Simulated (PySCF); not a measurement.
Lowest triplet excitation (TDA) (eV) of eight silicon and germanium compounds: TDA-PBE beside TDA-ωB97X, computed with PySCF for isolated molecules in the bases named; differences from unrounded values. The eight are the first of their class met in an unordered collection, after screening for sound electronic states; none was chosen by its value. Each molecule has one DFT geometry for both levels.

```json
[
 {"molecule": "CH5FO2Si2, SMILES O=C(O)[Si@@H](F)[SiH3]", "basis": "def2-SVPD", "TDA-ωB97X": "4.57", "TDA-PBE": "4.19", "difference": "-0.38"},
 {"molecule": "C3H14Si3, SMILES C[C@H](C[SiH3])[SiH2][SiH3]", "basis": "def2-SVPD", "TDA-ωB97X": "6.49", "TDA-PBE": "5.81", "difference": "-0.67"},
 {"molecule": "CH8FNSi2, SMILES C(N)[SiH2][SiH2]F", "basis": "def2-SVPD", "TDA-ωB97X": "5.50", "TDA-PBE": "3.84", "difference": "-1.65"},
 {"molecule": "Si(OH)3(SH) (H4O3SSi), SMILES [Si](O)(O)(S)O", "basis": "def2-SVPD", "TDA-ωB97X": "6.04", "TDA-PBE": "5.24", "difference": "-0.81"},
 {"molecule": "silyloxysilylmethanol (CH8O2Si2), SMILES [SiH2](O[SiH3])CO", "basis": "def2-SVPD", "TDA-ωB97X": "6.26", "TDA-PBE": "4.87", "difference": "-1.39"},
 {"molecule": "C₂H₁₀ClNSi₂, SMILES Cl[Si@@H](C)[C@@H]([SiH3])N", "basis": "def2-SVPD", "TDA-ωB97X": "6.17", "TDA-PBE": "4.85", "difference": "-1.32"},
 {"molecule": "C4H10Si2, SMILES C([SiH2][SiH2]C#C)C", "basis": "def2-SVPD", "TDA-ωB97X": "4.96", "TDA-PBE": "4.74", "difference": "-0.22"},
 {"molecule": "cyclobutylmethylsilane (C₅H₁₂Si), SMILES [SiH3]CC1CCC1", "basis": "def2-SVPD", "TDA-ωB97X": "7.90", "TDA-PBE": "6.54", "difference": "-1.36"}
]
```

TDA-PBE lies below TDA-ωB97X in 8 and above it in 0 of the eight; the mean signed difference is -0.97 and the largest -1.65 eV.
